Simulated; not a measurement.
Reactions of CH$_{7}$NO$_{2}$Si (`NC(O)O[SiH3]`).

Gas-phase electronic energies from the program, PBE0-D4/def2-TZVP geometries. CCSD(T)/CBS adds triple-zeta CCSD(T) − MP2 to the extrapolated MP2 energy (def2 sets, frozen cores). This one scheme is used for every species, atoms too. Functionals use def2-TZVPP. Open shells (•) are unrestricted, without spin–orbit coupling. Spin–orbit coupling would lower the free atoms: a little for C, O, Si. For Ga, Mg outer-core shells are correlated without core-valence functions, so the limit isn't a true one: a few kJ/mol of doubt a bond, and 10 to 20 or more in all where bonds break to atoms. Scalar relativity is left out up to krypton. Each species was taken in one conformer, which may not be the lowest.

```csv
reaction,MP2/CBS(def2) (kJ/mol),CCSD/CBS(def2) (kJ/mol),ωB97X-V (kJ/mol)
`NC(O)O[SiH3]` + `O[SiH2]S` → `O[SiH2]S[SiH3]` + `NC(O)O`,17,23,22
`NC(O)O[SiH3]` + H₂ → `OCO[SiH3]` + NH₃,-37,-44,-35
`NC(O)O[SiH3]` + `COB(O)F` → `COB(F)O[SiH3]` + `NC(O)O`,-6,-8,-6
`NC(O)O[SiH3]` → `NC(O)O` + `[SiH2]`,340,315,329
`NC(O)O[SiH3]` + `[OH][Ga]([F])[F]` → `[F][Ga]([F])[O][SiH3]` + `NC(O)O`,-13,-15,-12
`NC(O)O[SiH3]` + H–F → `NC(F)O[SiH3]` + H₂O,-4,-7,-13
`NC(O)O[SiH3]` + `N[SiH](Cl)Cl` → `[SiH3]N[SiH](Cl)Cl` + `NC(O)O`,28,29,30
`NC(O)O[SiH3]` + `N[SiH3]` → `NC(O)N[SiH3]` + `O[SiH3]`,1,4,7
`NC(O)O[SiH3]` → C• + 7 H• + N• + 2 O• + Si•,4378,4244,4321
`NC(O)O[SiH3]` + `[OH][Mg][Cl]` → `[SiH3][O][Mg][Cl]` + `NC(O)O`,-37,-40,-35
```

Task: Give the CCSD(T)/CBS values in the same order. (Best estimate.)

Result: The calculation gave: 20, -40, -7, 318, -14, -6, 28, 3, 4310, -39 kJ/mol.

Largest T1 diagnostic: 0.015, for `[OH][Ga]([F])[F]`.

Wall-clock times of runs on species here (2 to 13 atoms): PBE0-D4/def2-TZVPP single point (22 runs), 0.05 to 6 s each; PBE0-D4/def2-TZVP vibrational analysis (20 runs), 0.15 s to 3.4 min each. They ran on 2 to 4 threads of various AMD EPYC and Arm Neoverse processors (where recorded). Some hosts were shared, so the times are rough. The program was a development build.
